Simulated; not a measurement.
Results at the PBE0-D4/def2-TZVP geometry: HOMO energy (B3LYP/def2-TZVPP) -6.33 eV; LUMO energy (PBE0/def2-TZVPP) -1.07 eV; zero-point energy (PBE0-D4/def2-TZVP) 176.2 kJ/mol.

(1) Which molecule gave them?
A. `[SiH3][N]1[CH2][AlH]1`
B. `C=[N][AlH][SiH3]`
C. `C[N]1[AlH][SiH2]1`
D. `F[SiH]1[SiH2][GeH2]1`

Results:

(1) C. The others give `C=[N][AlH][SiH3]`: -6.66, -1.19, 160.8; `[SiH3][N]1[CH2][AlH]1`: -6.61, -1.10, 166.5; `F[SiH]1[SiH2][GeH2]1`: -6.77, -1.48, 114.3.

B3LYP here is the variant with VWN-RPA as its local correlation; programs differ in this.

Wall times of runs on species here: PBE0-D4/def2-TZVP vibrational analysis (4 runs), 1.9 to 3.4 min each. They ran on 2 to 4 threads of Arm Neoverse V1 or Intel Xeon 6975P-C. Shared hosts; development build.
